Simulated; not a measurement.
C3H9F3GaN⁺, that is Ga(NMe3)F3 with one electron fewer. The state is a doublet with charge 1. Geometry PBE-D4/def2-SVP; atoms count from 1.

Cartesian coordinates in Å:
```
Ga -2.1184 0.6697 1.5088
N 0.6550 -0.2019 -0.4625
C 1.5768 0.3051 0.5226
C 0.1196 -1.5359 -0.3231
C 0.1748 0.6557 -1.5178
H 2.4155 -0.4139 0.6600
H 1.0513 0.3748 1.5098
H 1.9589 1.2993 0.2309
H 0.5619 -2.0488 0.5490
H -0.9921 -1.4977 -0.2137
H 0.3177 -2.1176 -1.2520
H -0.3726 0.0724 -2.2800
H -0.5166 1.4218 -1.0771
H 1.0214 1.2112 -1.9743
F -1.9847 2.0581 0.4452
F -0.8108 0.4620 2.6606
F -3.0577 -0.7143 1.0137
```

In the doublet geometry the species has come apart into loosely held pieces.

Q: Estimate the Mulliken populations from the PBE0/def2-TZVP orbitals of the program.

A: 
```tsv
atom	charge (e)	spin (α − β)
Ga1	1.02	0.00
N2	0.11	0.80
C3	-0.36	-0.04
C4	-0.37	-0.04
C5	-0.36	-0.04
H6	0.21	0.05
H7	0.24	0.06
H8	0.19	0.00
H9	0.20	0.00
H10	0.22	0.05
H11	0.22	0.05
H12	0.20	0.00
H13	0.24	0.07
H14	0.21	0.04
F15	-0.33	0.00
F16	-0.34	0.00
F17	-0.31	0.00
```
Mulliken values depend strongly on the basis.

Q: Where does the spin sit?

A: Summed by element: Ga 0.00, N 0.80, C -0.12, H 0.32, F 0.00, of 1 unpaired in all. Largest on single atoms: N2 0.80, H13 0.07, H7 0.06.

Q: And the Mayer bond orders between heavy atoms (over 0.3)?

A: Ga1–F15 1.02 (1.75 Å); Ga1–F16 1.01 (1.75 Å); Ga1–F17 1.06 (1.74 Å); N2–C3 0.96 (1.44 Å); N2–C4 0.95 (1.44 Å); N2–C5 0.96 (1.44 Å).
